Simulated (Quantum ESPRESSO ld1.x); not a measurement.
Input file for ld1.x (Quantum ESPRESSO 7.5):

```
 &input
    atom='F',
    iswitch=1,
    rel=1,
    lsd=1,
    dft='PW',
    config='[He] 2s2 2p1.25 2p0',
    verbosity='high',
    prefix='ld1',
    max_out_wfc=37,
    file_charge='ld1.rho',
 /
```

Command: `OMP_NUM_THREADS=1 ld1.x < ld1.in > ld1.out`

Output:

```
     Program LD1 v.7.5 starts

     --------------------------- All-electron run ----------------------------

     scalar relativistic calculation

     atomic number is  9.00
     dft =PW   lsd =1 sic =0 latt =0  beta=0.20 tr2=1.0E-14
     Exchange-correlation= PW
                           (   1   4   0   0   0   0   0)
     mesh =1851 r(mesh) =  99.76081 a.u. xmin = -8.00 dx = 0.00800
     1 Ry =  13.60569312 eV, c = 137.03599908

     n l     nl                  e(Ry)          e(Ha)          e(eV)
     1 0     1S 1( 1.00)     -56.139055340     -28.069527670   -763.8107592
     2 0     2S 1( 1.00)      -8.178312574      -4.089156287   -111.2716111
     2 1     2P 1( 1.25)      -6.930104469      -3.465052235    -94.2888747
     2 1     2P 2( 0.00)      -6.614291782      -3.307145891    -89.9920242
     1 0     1S 2( 1.00)     -56.001849378     -28.000924689   -761.9439770
     2 0     2S 2( 1.00)      -7.894192157      -3.947096079   -107.4059559

     final scf error:  3.9E-15 reached in  17 iterations

     Etot =    -185.192874 Ry,     -92.596437 Ha,   -2519.677416 eV
     Total magnetization:    1.25 Bohr mag.

     Ekin =     184.995871 Ry,      92.497935 Ha,    2516.997046 eV
     Encl =    -408.642297 Ry,    -204.321149 Ha,   -5559.861694 eV
     Eh   =      52.979019 Ry,      26.489509 Ha,     720.816271 eV
     Exc  =     -14.525466 Ry,      -7.262733 Ha,    -197.629038 eV

     normalization and overlap integrals

     s(1S/1S) =  1.000000  <r> =   0.1769  <r2> =    0.0422  r(max) =   0.1147
     s(1S/2S) = -0.000332
     s(2S/2S) =  1.000000  <r> =   0.8462  <r2> =    0.8439  r(max) =   0.7052
     s(2P/2P) =  1.000000  <r> =   0.7785  <r2> =    0.7436  r(max) =   0.5962
     s(2P/2P) =  1.000000  <r> =   0.7940  <r2> =    0.7758  r(max) =   0.6058
     s(1S/1S) =  1.000000  <r> =   0.1765  <r2> =    0.0420  r(max) =   0.1147
     s(1S/2S) = -0.000327
     s(2S/2S) =  1.000000  <r> =   0.8574  <r2> =    0.8674  r(max) =   0.7109

     ------------------------ End of All-electron run ------------------------
```

Run on one thread of a shared host, so times are rough (Intel(R) Xeon(R) Processor @ 2.60GHz): 0.29 s of CPU time, 0.73 s wall, 17 iterations on 1851 mesh points.
